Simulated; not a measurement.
Reaction (formal exchange of groups at a Ga–O bond): `C[O][Ga]([SH])[O][SiH3]` + CH₄ → `C[O][Ga]([CH3])[SH]` + `O[SiH3]`

Program: an electronic-structure code. Geometries: PBE0-D4/def2-TZVP. ΔE: electronic, gas phase. CCSD(T)/CBS is the MP2 limit (def2-TZVPP, def2-QZVPP) plus CCSD(T) − MP2 in def2-TZVPP, frozen cores. This one scheme is used for every species. DFT in def2-TZVPP. For Ga outer-core shells are correlated without core-valence functions, which leaves a few kJ/mol of doubt a bond. Scalar relativity is left out up to krypton. Each species was taken in one conformer, which may not be the lowest.

(1) Is it downhill or uphill in electronic energy at CCSD(T)/CBS, and by how much? (An estimate is asked.)

(2) What do these levels give: PBE-D4, ωB97X-V, HF/def2-TZVPP, CCSD/def2-TZVPP, CCSD(T)/def2-TZVPP, SCS-MP2/def2-QZVPP? (An estimate is asked.)

Largest T1 diagnostic among the species: 0.014.

## Answers

(1) The calculation gave: Uphill: ΔE = +18.3 kcal/mol.

(2) The program gave: PBE-D4 16.6, ωB97X-V 19.1, HF/def2-TZVPP 22.8, CCSD/def2-TZVPP 19.9, CCSD(T)/def2-TZVPP 19.7, SCS-MP2/def2-QZVPP 20.0 kcal/mol.

From PBE to PBE0 (25 % exact exchange), in def2-TZVPP and without D4, ΔE moves by +0.9 kcal/mol. The D4 term adds +1.5 kcal/mol with B3LYP and +0.9 kcal/mol with PBE0; it sums over pairs of atoms, weighted by their polarisabilities, and B3LYP, whose exchange is more repulsive, gets the larger term. In def2-TZVPP, CCSD(T) changes the Hartree–Fock value by −3.1 kcal/mol (the triples alone add −0.2 kcal/mol) and MP2 changes it by −3.2 kcal/mol.

B3LYP here is the variant with VWN-RPA as its local correlation; programs differ in this.

Wall times of runs on species here (5 to 13 atoms): PBE0-D4/def2-TZVPP single point (4 runs), 0.25 to 18 s each on 2 threads, plus one NVIDIA H100 GPU for 2 of the runs; CCSD(T)/def2-QZVPP single point (2 runs), 4.8 s to 5.4 min each on 2 threads, plus one NVIDIA H100 GPU for one of the runs. The processor was AMD EPYC 7R13 (where recorded). Some hosts and some GPUs were shared, and the program was a development build.
